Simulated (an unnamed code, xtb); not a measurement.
PBE-D3(BJ) against PBE0-D3(BJ) for [SiF(OH)2]+, multiplicity 1. Each level is taken at its own relaxed geometries (xtb for GFN2-xTB; the unnamed code for the rest; where no basis is named, def2-TZVP; correlated levels with the program's default frozen cores; DFT functionals carry a dispersion term only where D3 is named).

The structure compared is the lowest at PBE0-D3(BJ) among those that both levels reach and that pass the checks made (modes over 15 cm⁻¹, clear bonding, no singlet with degenerate open orbitals and, where defined, T1 under 0.022 for singlets or 0.03 for open shells and <S²> within 0.1 of the pure value). Its geometry at PBE0-D3(BJ):

```xyz
6

Si     0.3400     0.0000     0.1091
O     -0.4030     0.0000     1.4722
H     -1.3553     0.0000     1.6340
O     -0.4079     0.0000    -1.2547
H     -0.0434     0.0000    -2.1496
F      1.8696     0.0000     0.1890
```
Charge +1, spin multiplicity 1.

| quantity | GFN2-xTB | PBE-D3(BJ) | PBE0-D3(BJ) | MP2 | PBE-D3(BJ) − PBE0-D3(BJ) |
|---|---|---|---|---|---|
| [H]/[O+]=[Si](/O)F (C2v) above [H]/[O+]=[Si](/O)F (Cs) [another conformation, F–Si–O–H torsions 0° against 0/180°] (kcal/mol) | 1.3 | 0.1 | 0.2 | 0.2 | -0.1 |
| [H]/[O+]=[Si](\O)F (C2v) above [H]/[O+]=[Si](/O)F (Cs) [another conformation, F–Si–O–H torsions 180° against 0/180°] (kcal/mol) | - | 1.7 | 1.7 | 1.8 | 0.0 |
| mean F–Si bond (Å) | 1.551 | 1.551 | 1.532 | 1.536 | +0.019 |
| mean O–H bond (Å) | 0.966 | 0.978 | 0.966 | 0.971 | +0.012 |
| mean O–Si bond (Å) | 1.549 | 1.574 | 1.554 | 1.561 | +0.020 |
| highest mode (cm⁻¹) | 3454 | 3679 | 3834 | 3786 | -155 |
| harmonic zero-point energy (kcal/mol) | 18.56 | 19.44 | 20.17 | 20.04 | -0.73 |

A dash: that level gave no like point that passes the checks.

Energy differences are electronic, without zero-point terms. The ab initio and DFT runs are restricted. MP2 started from a stationary point reached with PBE0-D3(BJ)/def2-TZVP. Only some starts were tried; other isomers or loose complexes may lie lower. Modes are matched by rank, not by symmetry. 

PBE0-D3(BJ) is itself an approximate functional, so these are differences between two approximations. Differences are taken before rounding.
Bonds are judged by distance (1.2 times the sum of covalent radii, 1.32 for bridging hydrogen, 1.5 where pieces are held stiffly; atoms across a flat four-ring of two O, N, S or halogen bridges, and doubly bridged s-block atoms, are not joined).
